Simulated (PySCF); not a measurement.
## Core-level binding energies of Al(CO)F3

Al(CO)F3, CAlF3O.
Geometry (PBE0-D3(BJ)/def2-SVP, Å), atoms numbered from 1 in this order:
```xyz
6
CAlF3O angstrom
Al    -0.0508   -0.0006   -0.8199
C      0.1127   -0.0051    1.3521
O      0.1533    0.0021    2.4701
F      1.5666    0.0152   -1.1763
F     -0.9010    1.4196   -0.9012
F     -0.8807   -1.4312   -0.9249
```

Method: delta-SCF UKS SCAN, pcX-2 on the ionised atom, pcseg-1 elsewhere, spin-free X2C (PySCF 2.14.0). Each binding energy is the total energy of the core-ionised species, with the hole localised on one atom, minus that of the ground state; both are solved self-consistently, so orbital relaxation is included.

**Question.** What binding energy does each computed site have?

**Answer.** 
```csv
atom(s),bonded to,level,binding energy (eV),count
Al1,3 F and C,Al 1s,1569.26,1
F4/F5/F6,Al,F 1s,692.19,3
O3,C,O 1s,543.96,1
C2,O and Al,C 1s,297.59,1
```

**Question.** Express the binding energy of C 1s of C2 in atomic units and per mole.

**Answer.** 297.59 eV = 10.9362 Eh = 28713 kJ/mol.

**Question.** Which photon energy gives electrons from C 1s of C2 a kinetic energy of 200 eV, and what is their de Broglie wavelength?

**Answer.** hν = 297.59 + 200 = 497.59 eV, recoil neglected; λ = 12.264 Å/√(E/eV) = 0.87 Å.

One atom of each set of topologically equivalent atoms was ionised and stands for the set; in this conformer not all members are related by symmetry, and their own values weren't computed. The unrestricted hole states depart most from a pure doublet (⟨S²⟩ = 0.75; over 0.85 named) for C 1s of C2 (0.94), which makes this value less certain. Isolated species at its PBE0-D3(BJ)/def2-SVP geometry, gas phase.

On an x86-64 server with one thread (shared host), this took 14 s.
